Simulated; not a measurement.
Reactions of H9MgNOSi3 (`[SiH3][O][Mg][N]([SiH3])[SiH3]`).

Program: an electronic-structure code. Geometries: PBE0-D4/def2-TZVP. ΔE: electronic, gas phase. CCSD(T)/CBS adds triple-zeta CCSD(T) − MP2 to the extrapolated MP2 energy (def2 sets, frozen cores). This one scheme is used for every species, atoms too. Functionals use def2-TZVPP. No spin–orbit coupling; open shells (•) take unrestricted orbitals. Spin–orbit coupling would lower the free atoms: a little for O, Si. Bonds to As, Ge, Mg are less sure, by a few kJ/mol each and by 10 to 20 or more in all where they break to atoms, as the def2 sets lack core-valence functions. Scalar relativity is left out up to krypton. Each species was taken in one conformer, which may not be the lowest.

```tsv
reaction	PBE-D4 (kJ/mol)	CCSD/CBS(def2) (kJ/mol)	MP2/CBS(def2) (kJ/mol)
`[SiH3][O][Mg][N]([SiH3])[SiH3]` + H₂O → `[OH][Mg][O][SiH3]` + `[SiH3]N[SiH3]`	-20	-19	-18
`[SiH3][O][Mg][N]([SiH3])[SiH3]` + HCl → `[SiH3][O][Mg][Cl]` + `[SiH3]N[SiH3]`	-101	-101	-98
`[SiH3][O][Mg][N]([SiH3])[SiH3]` + `C[AsH]C` → `C[As](C)[SiH3]` + `[OH][Mg][N]([SiH3])[SiH3]`	73	101	94
`[SiH3][O][Mg][N]([SiH3])[SiH3]` + `C=NCO` → `C=NCO[SiH3]` + `[OH][Mg][N]([SiH3])[SiH3]`	27	36	33
`[SiH3][O][Mg][N]([SiH3])[SiH3]` + `N=C(O)[SiH3]` → `N=C([SiH3])O[SiH3]` + `[OH][Mg][N]([SiH3])[SiH3]`	37	43	39
`[SiH3][O][Mg][N]([SiH3])[SiH3]` + NH₃ → `[NH2][Mg][N]([SiH3])[SiH3]` + silanol	91	105	104
`[SiH3][O][Mg][N]([SiH3])[SiH3]` + `[F][GeH3]` → `[F][Mg][O][SiH3]` + `[SiH3][N]([SiH3])[GeH3]`	-40	-40	-46
`[SiH3][O][Mg][N]([SiH3])[SiH3]` + CH₃SH → `C[S][Mg][O][SiH3]` + `[SiH3]N[SiH3]`	-23	-14	-13
`[SiH3][O][Mg][N]([SiH3])[SiH3]` → 9 H• + Mg (atom) + N• + O• + 3 Si•	4716	4762	4849
`[SiH3][O][Mg][N]([SiH3])[SiH3]` + CH₄ → `[MgH][O][SiH3]` + `CN([SiH3])[SiH3]`	169	190	199
```

(1) Give the CCSD(T)/CBS values in the same order. (Best estimate.)

Largest T1 diagnostic: 0.014, for `N=C(O)[SiH3]`.

## Answers

(1) The calculation gave: -15, -97, 97, 35, 42, 104, -40, -13, 4813, 191 kJ/mol.

Wall-clock times of runs on species here (2 to 15 atoms): PBE-D4/def2-TZVPP single point (24 runs), 0.25 to 8.5 s each on 2 to 4 threads, plus one NVIDIA H100 GPU for one of the runs; PBE0-D4/def2-TZVP vibrational analysis (22 runs), 0.8 s to 4.4 min each on 2 to 4 threads, plus one NVIDIA H100 GPU for 3 of the runs. They ran on various AMD EPYC, Arm Neoverse and Intel Xeon processors (where recorded). Some hosts and some GPUs were shared, so the times are rough. The program was a development build.
